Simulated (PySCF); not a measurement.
Isomers of C4H11NO3Si, mass 149.051 u with the commonest isotopes. Level of theory: PBE0/pcSseg-1 in PySCF (dipole) on a GFN2-xTB geometry, gas phase. One conformer each, none proved a minimum here; rigid rotors.

Problem. Order these by rotational constant B, smallest first.
A. `[CH3:1][C@@H:2]([CH2:3][C:4](=[O:5])[OH:6])[O:7][SiH2:8][NH2:9]` with C1–C2–C3–C4 -70°, C2–C3–C4–O5 -24°, C3–C4–O6–H 178°, C1–C2–O7–Si8 168°, C2–O7–Si8–N9 67°
B. `[CH3:1][N:2]([CH3:3])[SiH2:4][O:5][CH2:6][C:7](=[O:8])[OH:9]` with C1–N2–Si4–O5 162°, N2–Si4–O5–C6 159°, Si4–O5–C6–C7 -73°, O5–C6–C7–O8 9°, C6–C7–O9–H 180°
C. `[CH3:1][O:2][C@@H:3]1[CH2:4][O:5][Si@@:6]([CH3:7])([NH2:8])[O:9]1` with C1–O2–C3–C4 -179°, O5–Si6–N8–H 68° and -145°, O2–C3–C4–O5 -104°, C3–C4–O5–Si6 -7°, C4–O5–Si6–C7 116°, O5–Si6–O9–C3 15°
D. `[CH3:1][O:2][Si@@H:3]([NH2:4])[O:5][C@H:6]([CH3:7])[CH:8]=[O:9]` with C1–O2–Si3–N4 62°, O2–Si3–N4–H -55° and 165°, O2–Si3–O5–C6 -172°, Si3–O5–C6–C7 -172°, O5–C6–C8–O9 -142°
E. `[CH3:1][NH:2][Si@@H:3]([OH:4])[O:5][C@@H:6]([CH3:7])[CH:8]=[O:9]` with C1–N2–Si3–O4 179°, N2–Si3–O4–H 121°, N2–Si3–O5–C6 -52°, Si3–O5–C6–C7 166°, O5–C6–C8–O9 10°

Solution. B (666.7 MHz), A (738.0 MHz), D (787.3 MHz), C (1034 MHz), E (1091 MHz).

Problem. Order these by radius of gyration √(Σ m r²/M), largest first.
A. `[CH3:1][N:2]([CH3:3])[SiH2:4][O:5][CH2:6][C:7](=[O:8])[OH:9]` with C1–N2–Si4–O5 162°, N2–Si4–O5–C6 159°, Si4–O5–C6–C7 -73°, O5–C6–C7–O8 9°, C6–C7–O9–H 180°
B. `[CH3:1][O:2][Si@@H:3]([NH2:4])[O:5][C@H:6]([CH3:7])[CH:8]=[O:9]` with C1–O2–Si3–N4 62°, O2–Si3–N4–H -55° and 165°, O2–Si3–O5–C6 -172°, Si3–O5–C6–C7 -172°, O5–C6–C8–O9 -142°
C. `[CH3:1][NH:2][Si@@H:3]([OH:4])[O:5][C@@H:6]([CH3:7])[CH:8]=[O:9]` with C1–N2–Si3–O4 179°, N2–Si3–O4–H 121°, N2–Si3–O5–C6 -52°, Si3–O5–C6–C7 166°, O5–C6–C8–O9 10°
D. `[CH3:1][O:2][C@@H:3]1[CH2:4][O:5][Si@@:6]([CH3:7])([NH2:8])[O:9]1` with C1–O2–C3–C4 -179°, O5–Si6–N8–H 68° and -145°, O2–C3–C4–O5 -104°, C3–C4–O5–Si6 -7°, C4–O5–Si6–C7 116°, O5–Si6–O9–C3 15°

Solution. A (2.404 Å), B (2.330 Å), C (2.155 Å), D (2.053 Å).

Problem. Order these by rotational constant A, largest first.
A. `[CH3:1][N:2]([CH3:3])[SiH2:4][O:5][CH2:6][C:7](=[O:8])[OH:9]` with C1–N2–Si4–O5 162°, N2–Si4–O5–C6 159°, Si4–O5–C6–C7 -73°, O5–C6–C7–O8 9°, C6–C7–O9–H 180°
B. `[CH3:1][O:2][Si@@H:3]([NH2:4])[O:5][C@H:6]([CH3:7])[CH:8]=[O:9]` with C1–O2–Si3–N4 62°, O2–Si3–N4–H -55° and 165°, O2–Si3–O5–C6 -172°, Si3–O5–C6–C7 -172°, O5–C6–C8–O9 -142°
C. `[CH3:1][C@@H:2]([CH2:3][C:4](=[O:5])[OH:6])[O:7][SiH2:8][NH2:9]` with C1–C2–C3–C4 -70°, C2–C3–C4–O5 -24°, C3–C4–O6–H 178°, C1–C2–O7–Si8 168°, C2–O7–Si8–N9 67°
D. `[CH3:1][NH:2][Si@@H:3]([OH:4])[O:5][C@@H:6]([CH3:7])[CH:8]=[O:9]` with C1–N2–Si3–O4 179°, N2–Si3–O4–H 121°, N2–Si3–O5–C6 -52°, Si3–O5–C6–C7 166°, O5–C6–C8–O9 10°
E. `[CH3:1][O:2][C@@H:3]1[CH2:4][O:5][Si@@:6]([CH3:7])([NH2:8])[O:9]1` with C1–O2–C3–C4 -179°, O5–Si6–N8–H 68° and -145°, O2–C3–C4–O5 -104°, C3–C4–O5–Si6 -7°, C4–O5–Si6–C7 116°, O5–Si6–O9–C3 15°

Solution. A (3341 MHz), B (2628 MHz), E (2324 MHz), C (2193 MHz), D (1774 MHz).

| SMILES | point group | Ia (u·Å²) | Ib (u·Å²) | Ic (u·Å²) | κ | μa (D) | μb (D) | μc (D) |
| --- | --- | --- | --- | --- | --- | --- | --- | --- |
| CN[Si@@H](O)O[C@@H](C)C=O | C1 | 284.89 | 463.10 | 636.99 | -0.39 | 0.87 | 3.30 | 1.61 |
| CN(C)[SiH2]OCC(=O)O | C1 | 151.28 | 758.00 | 813.50 | -0.97 | 1.50 | 0.26 | 0.20 |
| C[C@@H](CC(=O)O)O[SiH2]N | C1 | 230.43 | 684.81 | 818.54 | -0.85 | 0.50 | 2.01 | 1.40 |
| CO[C@@H]1CO[Si@@](C)(N)O1 | C1 | 217.47 | 488.64 | 549.73 | -0.84 | 0.10 | 1.03 | 1.69 |
| C[C@@H](OC=O)O[Si@@H](C)N | C1 | 280.12 | 457.03 | 655.98 | -0.35 | 0.04 | 0.91 | 1.67 |
| CO[Si@@H](N)O[C@H](C)C=O | C1 | 192.28 | 641.91 | 784.29 | -0.86 | 1.97 | 0.34 | 0.69 |

Time and hardware: 6 timed runs behind this (PBE0/pcSseg-1 NMR shielding; inputs of 20 atoms) took 46 to 83 s of wall time each (median 47 s), on one thread of Arm Neoverse N1 or Arm Neoverse V1. The hosts were shared with other jobs, which can slow a run.
